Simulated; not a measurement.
Rb14+, configuration [Ne] 3s2 3p(1/2: 2, 3/2: 3) 3d(3/2: 4, 5/2: 2) (not the ground configuration). All-electron calculation, Dirac Kohn-Sham, BLYP, spin-unpolarised, spherical densities, finite nucleus; Fermi nuclear charge, rms radius 4.2036 fm. Program: a radial shooting solver on a logarithmic mesh with Libxc functionals.

Spin-orbit splittings of the eigenvalues, e(l+1/2) - e(l-1/2), with zeta = 2 splitting/(2l+1) and mean radii in bohr:

| shell | occ. | splitting (eV) | zeta (eV) | <r> j=l-1/2 | <r> j=l+1/2 |
|---|---|---|---|---|---|
| 2p | 6 | 61.14 | 40.76 | 0.1518 | 0.1558 |
| 3p | 5 | 10.80 | 7.200 | 0.4747 | 0.4828 |
| 3d | 6 | 2.059 | 0.8237 | 0.4510 | 0.4535 |

Run time: the run behind this took 0.1 s of wall time on one thread (processor not recorded).
